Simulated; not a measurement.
All-electron atom: Pu0.9+ in [Kr] 4d10 4f14 5s1.1 5p6 5d10 5f6 6s2 6p6 7s2 (fractional occupations, a model configuration).

Calculated with a radial shooting solver on a logarithmic mesh with Libxc functionals: Dirac Kohn-Sham, PBE, spin-unpolarised, spherical densities, finite nucleus; open shells fill j = l - 1/2 first; Fermi nuclear charge, rms radius 5.8948 fm.

Energy parts (Ry):
part                        energy
total                  -59316.9460
kinetic                 73374.7621
electron-nucleus      -153671.8503
Hartree                 21974.6920
exchange-correlation     -994.5498

Orbitals (lengths in bohr, moments of r in powers of bohr; <r^-3> diverges for s and p1/2; r(max) is where P^2 peaks):
orbital,occ.,eigenvalue (Ry),<r^-3>,r(max),<r^4>,<r^2>,small-component weight
1s1/2,2,-8958.751,-,0.007818,1.750e-07,0.0002466,1.34e-01
2s1/2,2,-1688.039,-,0.04699,0.00002347,0.003618,3.17e-02
2p1/2,2,-1630.971,-,0.03331,0.00001330,0.002477,3.19e-02
2p3/2,4,-1317.785,38220,0.04250,0.00002605,0.003639,2.67e-02
3s1/2,2,-429.9578,-,0.1328,0.0008335,0.02341,1.09e-02
3p1/2,2,-403.5235,-,0.1227,0.0007026,0.02096,1.09e-02
3p3/2,4,-330.9536,9570,0.1409,0.001146,0.02705,9.36e-03
3d3/2,4,-288.6623,1707,0.1081,0.0007210,0.02024,9.26e-03
3d5/2,6,-274.1094,1297,0.1129,0.0008284,0.02185,8.88e-03
4s1/2,2,-111.7779,-,0.2951,0.01671,0.1080,3.99e-03
4p1/2,2,-99.69476,-,0.2907,0.01689,0.1073,3.90e-03
4p3/2,4,-80.56166,2557,0.3258,0.02624,0.1343,3.31e-03
4d3/2,4,-61.21752,429.9,0.3131,0.02716,0.1329,3.10e-03
4d5/2,6,-57.71917,317.7,0.3231,0.03063,0.1413,2.96e-03
4f5/2,6,-32.26905,79.52,0.2734,0.03133,0.1331,2.62e-03
4f7/2,8,-31.33962,74.22,0.2778,0.03319,0.1372,2.56e-03
5s1/2,1.1,-25.72630,-,0.6088,0.2902,0.4555,1.32e-03
5p1/2,2,-20.92639,-,0.6245,0.3436,0.4913,1.23e-03
5p3/2,4,-16.22797,625.9,0.6959,0.5374,0.6140,1.02e-03
5d3/2,4,-9.14055,88.49,0.7463,0.8791,0.7645,8.26e-04
5d5/2,6,-8.43335,64.45,0.7693,1.004,0.8163,7.80e-04
6s1/2,2,-4.30202,-,1.284,6.867,2.187,3.26e-04
6p1/2,2,-2.88562,-,1.395,11.08,2.731,2.61e-04
6p3/2,4,-2.11191,97.68,1.591,20.01,3.646,1.96e-04
5f5/2,6,-0.96074,7.872,0.9567,8.650,1.990,3.80e-04
5f7/2,0,-0.87356,7.131,0.9752,10.07,2.122,3.62e-04
7s1/2,2,-0.69899,-,3.205,317.7,14.68,4.72e-05

The highest occupied level is 7s1/2 at -9.510 eV. The configuration is held as typed, so some empty levels lie below it. The density falls to 0.001 e/bohr^3 at r = 4.91 bohr. The electron density at the nucleus is 7.238e+06 e/bohr^3.

Run time: the run behind this took 0.27 s of wall time on one thread (processor not recorded).
